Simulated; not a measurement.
Cs52+, configuration [He] 2s1 (the NIST ground configuration).

Calculated with a radial shooting solver on a logarithmic mesh with Libxc functionals: Dirac Kohn-Sham, LDA (Slater exchange, Perdew-Wang correlation), spin-unpolarised, spherical densities, point nucleus.

Energy parts (hartree):
part                      energy
total                 -3491.2619
kinetic                3817.2021
electron-nucleus      -7373.4272
Hartree                 101.3592
exchange-correlation    -36.3960

Orbitals (lengths in bohr, moments of r in powers of bohr; <r^-3> diverges for s and p1/2):
orbital  occ.  eigenvalue (hartree)  <r^-3>  <1/r>      <r^2>      <r^4>  small-component weight
1s1/2       2             -1515.317       -  59.58  0.0009153  2.185e-06                4.14e-02
2s1/2       1             -371.2910       -  14.90    0.01301  0.0002834                1.01e-02

The highest occupied level is 2s1/2 at -10103.3 eV. For comparison, the ionisation energy in NIST's Atomic Spectra Database is 10208.8 eV (theoretical). In exact Kohn-Sham theory the highest level is minus the ionisation energy, but local and semilocal functionals leave it too shallow, through self-interaction and a potential that decays too fast; potentials with the right tail come closer. The density falls to 0.001 e/bohr^3 at r = 0.36 bohr. Summed over all electrons, <r^2> = 0.01484 bohr^2, which gives a Langevin (diamagnetic) susceptibility term of -0.0118 x 10^-6 cm^3/mol.

Beside tabulated values, note that spin-unpolarised runs miss the spin-polarisation part of the exchange energy of open shells.

The run behind this took 0.02 s of wall time on one thread (processor not recorded).
